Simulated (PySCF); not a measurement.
# Spinor energies of Lr(99+) (lawrencium, charge +99)

Start: [He] 2s2. Calculated with PySCF 2.14 in an uncontracted even-tempered set (16 s from 28 bohr⁻², ratio 2.6; 14 p from 36 bohr⁻², ratio 2.6; 7 d from 37 bohr⁻², ratio 2.8; 4 f from 690 bohr⁻², ratio 2.8): generalised Hartree-Fock with the X2C-1e Hamiltonian and a Gaussian nucleus; spin-orbit coupling (SO) screened by Boettger's factors.

```
spinor shell  electrons  ε, screened SO (eV)  weight of nominal j (screened SO)  rms radius, screened SO (bohr)
       1s1/2          2            -169165.8                              1.000                          0.0126
       2s1/2          2             -43251.6                              1.000                          0.0499
```

| quantity | screened SO |
| --- | --- |
| E (hartree) | -15842.89064 |
| M_J | 0 |
| ⟨J²⟩ | 0.000 |
| ⟨L²⟩ | 0.000 |
| ⟨S²⟩ | 0.000 |

Breit and QED terms are absent; they matter most for the inner s and p1/2 levels.

Densities and radii are taken from the X2C orbitals without a picture-change correction, which distorts them close to the nucleus.
